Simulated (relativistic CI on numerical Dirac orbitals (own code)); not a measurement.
# Line list: Electric-dipole lines, Ac59+

Calculated at this level of theory: Dirac-Coulomb-Breit CI, KLI orbitals optimised for each configuration, a model potential for QED, unscaled Slater integrals (own radial code, finite nucleus).

Configurations in the expansion (outside the closed core [Ar]): 3d10 4s2, 3d10 4s 4p, 3d10 4p2, 3d10 4s 4d, 3d10 4s 4f, 3d10 4d2, 3d10 4p 4d, 3d10 4f2, 3d10 4p 4f, 3d10 4d 4f, 3d10 4s 5s, 3d10 4s 5p, 3d10 4s 5d, 3d10 4s 5f, 3d10 4s 5g, 3d10 4s 6s, 3d10 4s 6p, 3d10 4s 6d, 3d10 4s 6f, 3d9 4s2 4p, 3d10 4s 7s, 3d9 4s2 4d, 3d9 4s2 4f, 3d9 4s2 5s, 3d9 4s2 5p, 3d9 4s2 5d. Double excitations out of closed p, d and f shells are left out; levels of such configurations are missing from the list, as are those of other unlisted configurations, and high levels can miss mixing partners. These lack a partner that the ground configuration has and come out too high: 3d9 4s2 4p, 3d9 4s2 4d, 3d9 4s2 4f, 3d9 4s2 5s, 3d9 4s2 5p.

| λ vac (nm) | Lower | Upper | A (s⁻¹) | E lower (eV) | E upper (eV) |
| --- | --- | --- | --- | --- | --- |
| 0.35180 | 3d10 4s2 1S_0 [1] | 3d9 4s2 4f 1P°_1 [168] | 9.42e+14 | 0.00 | 3524.24 |
| 0.36693 | 3d10 4s2 1S_0 [1] | 3d9 4s2 4f 3D°_1 [160] | 5.28e+14 | 0.00 | 3378.93 |
| 0.61003 | 3d10 4s 4d 3D_3 [11] | 3d10 4s 6f 3F°_4 [117] | 2.21e+13 | 658.07 | 2690.50 |
| 0.79202 | 3d10 4s 4p 3P°_2 [5] | 3d10 4s 5d 3D_3 [93] | 1.79e+13 | 390.10 | 1955.51 |
| 0.85507 | 3d10 4s 4d 3D_1 [9] | 3d10 4s 5f 3F°_2 [95] | 2.95e+13 | 603.01 | 2053.00 |
| 0.85851 | 3d10 4s 4d 3D_2 [10] | 3d10 4s 5f 3F°_3 [96] | 3.10e+13 | 609.32 | 2053.49 |
| 0.88320 | 3d10 4s 4d 3D_3 [11] | 3d10 4s 5f 3F°_4 [97] | 3.56e+13 | 658.07 | 2061.88 |
| 0.88970 | 3d10 4s 4d 1D_2 [12] | 3d10 4s 5f 1F°_3 [98] | 3.30e+13 | 669.22 | 2062.76 |
| 0.99749 | 3d10 4s 4p 3P°_2 [5] | 3d10 4s 5s 3S_1 [72] | 1.88e+13 | 390.10 | 1633.06 |
| 1.0009 | 3d10 4s 4f 3F°_3 [20] | 3d10 4s 5g 3G_4 [100] | 5.84e+13 | 879.47 | 2118.22 |
| 1.0011 | 3d10 4s 4f 3F°_2 [19] | 3d10 4s 5g 3G_3 [99] | 5.95e+13 | 878.72 | 2117.22 |
| 1.0104 | 3d10 4s 4f 3F°_4 [21] | 3d10 4s 5g 3G_5 [101] | 6.44e+13 | 893.89 | 2121.01 |
| 1.0126 | 3d10 4s 4f 1F°_3 [22] | 3d10 4s 5g 1G_4 [102] | 5.88e+13 | 900.03 | 2124.40 |
| 2.5635 | 3d10 4p 4d 3F°_2 [13] | 3d10 4d2 3F_2 [35] | 3.26e+12 | 731.79 | 1215.44 |
| 2.5800 | 3d10 4s 4p 3P°_0 [2] | 3d10 4s 4d 3D_1 [9] | 2.26e+12 | 122.46 | 603.01 |
| 2.5965 | 3d10 4p2 1D_2 [8] | 3d10 4p 4d 3F°_3 [27] | 2.35e+12 | 539.68 | 1017.18 |
| 2.5982 | 3d10 4p2 3P_1 [7] | 3d10 4p 4d 3P°_1 [26] | 2.72e+12 | 538.00 | 1015.19 |
| 2.6015 | 3d10 4s 4p 3P°_1 [3] | 3d10 4s 4d 3D_2 [10] | 4.14e+12 | 132.73 | 609.32 |
| 2.6048 | 3d10 4p2 3P_0 [4] | 3d10 4p 4d 3D°_1 [14] | 4.43e+12 | 279.35 | 755.34 |
| 2.6308 | 3d10 4p2 3P_1 [7] | 3d10 4p 4d 3D°_2 [23] | 1.66e+12 | 538.00 | 1009.28 |
| 2.6402 | 3d10 4p2 1D_2 [8] | 3d10 4p 4d 3D°_2 [23] | 2.11e+12 | 539.68 | 1009.28 |
| 2.6447 | 3d10 4p 4f 3G_4 [30] | 3d10 4d 4f 3H°_5 [57] | 2.62e+12 | 1035.11 | 1503.90 |
| 2.6626 | 3d10 4p 4d 3F°_3 [16] | 3d10 4d2 1G_4 [38] | 2.25e+12 | 800.49 | 1266.14 |
| 2.6753 | 3d10 4p 4f 3G_3 [25] | 3d10 4d 4f 3H°_4 [52] | 3.05e+12 | 1013.99 | 1477.43 |
| 2.6947 | 3d10 4p 4d 3D°_1 [14] | 3d10 4d2 3F_2 [35] | 3.29e+12 | 755.34 | 1215.44 |
| 2.9476 | 3d10 4s 4d 3D_3 [11] | 3d10 4p 4d 3D°_3 [33] | 1.21e+12 | 658.07 | 1078.70 |
| 2.9555 | 3d10 4s 4p 3P°_2 [5] | 3d10 4p2 3P_2 [17] | 2.23e+12 | 390.10 | 809.60 |
| 2.9836 | 3d10 4s 4p 3P°_0 [2] | 3d10 4p2 3P_1 [7] | 1.53e+12 | 122.46 | 538.00 |
| 3.0058 | 3d10 4s2 1S_0 [1] | 3d10 4s 4p 1P°_1 [6] | 3.13e+12 | 0.00 | 412.48 |
| 3.0399 | 3d10 4s 4d 3D_2 [10] | 3d10 4p 4d 3F°_3 [27] | 3.17e+12 | 609.32 | 1017.18 |
| 3.0467 | 3d10 4s 4p 3P°_1 [3] | 3d10 4p2 1D_2 [8] | 1.33e+12 | 132.73 | 539.68 |
| 3.0638 | 3d10 4s 4f 3F°_4 [21] | 3d10 4p 4f 3G_5 [45] | 1.89e+12 | 893.89 | 1298.56 |
| 3.1220 | 3d10 4s 4d 3D_3 [11] | 3d10 4p 4d 3F°_4 [31] | 2.26e+12 | 658.07 | 1055.21 |
| 3.1221 | 3d10 4s 4p 1P°_1 [6] | 3d10 4p2 3P_2 [17] | 2.46e+12 | 412.48 | 809.60 |
| 3.1454 | 3d10 4s 4d 1D_2 [12] | 3d10 4p 4d 3P°_2 [32] | 1.80e+12 | 669.22 | 1063.39 |
| 4.3704 | 3d10 4p 4d 3F°_3 [27] | 3d10 4p 4f 1G_4 [47] | 8.83e+11 | 1017.18 | 1300.87 |
| 4.5230 | 3d10 4p 4d 3D°_2 [23] | 3d10 4p 4f 3F_3 [41] | 8.88e+11 | 1009.28 | 1283.40 |
| 4.6075 | 3d10 4p2 3P_2 [17] | 3d10 4p 4d 3D°_3 [33] | 1.38e+12 | 809.60 | 1078.70 |
| 4.6267 | 3d10 4s 4p 3P°_2 [5] | 3d10 4s 4d 3D_3 [11] | 7.44e+11 | 390.10 | 658.07 |
| 4.7337 | 3d10 4p2 3P_1 [7] | 3d10 4p 4d 3P°_2 [15] | 6.26e+11 | 538.00 | 799.92 |
| 4.7538 | 3d10 4p2 1D_2 [8] | 3d10 4p 4d 3F°_3 [16] | 5.25e+11 | 539.68 | 800.49 |
| 4.8292 | 3d10 4s 4p 1P°_1 [6] | 3d10 4s 4d 1D_2 [12] | 5.87e+11 | 412.48 | 669.22 |
| 4.8664 | 3d10 4p 4d 3D°_3 [33] | 3d10 4d2 3F_4 [49] | 1.49e+12 | 1078.70 | 1333.47 |
| 5.2423 | 3d10 4d2 3F_4 [49] | 3d10 4d 4f 1H°_5 [70] | 1.08e+12 | 1333.47 | 1569.98 |
| 5.2578 | 3d10 4s 4d 3D_3 [11] | 3d10 4s 4f 3F°_4 [21] | 3.36e+11 | 658.07 | 893.89 |

Terms are leading LS components. Brackets give the number of a level in order of energy, since labels repeat. The list gives strong lines, with weight on those to low levels, without lines whose two gauges differ by over a factor of 2.5, among the lowest 168 of 202 levels, so that lines to higher ones, which can be the strongest, are missing. Levels whose partners in the same complex of configurations lie outside the list can be far off, and so can their lines. Rates are taken at the computed energies, electric ones in the length gauge.

At this charge energies of transitions that change n are usually good to better than 1 %, and those within a shell (Δn = 0) to a few per cent.

(1) From the table, what is the radiative lifetime of 3d10 4d2 3F_2?

Answers

(1) The listed rates from this level add up to about 6.55e+12 s⁻¹, 98 % of its decay; with all channels τ = 1.50e-13 s.

LS names give the leading component of a level, which can be under half, so a name can repeat, a term be missing and a line seem to break the LS rules.

Run time: the calculation behind this took 1.6 s of wall time on one thread of Arm Neoverse V2. The host was shared with other jobs, which can slow a run.
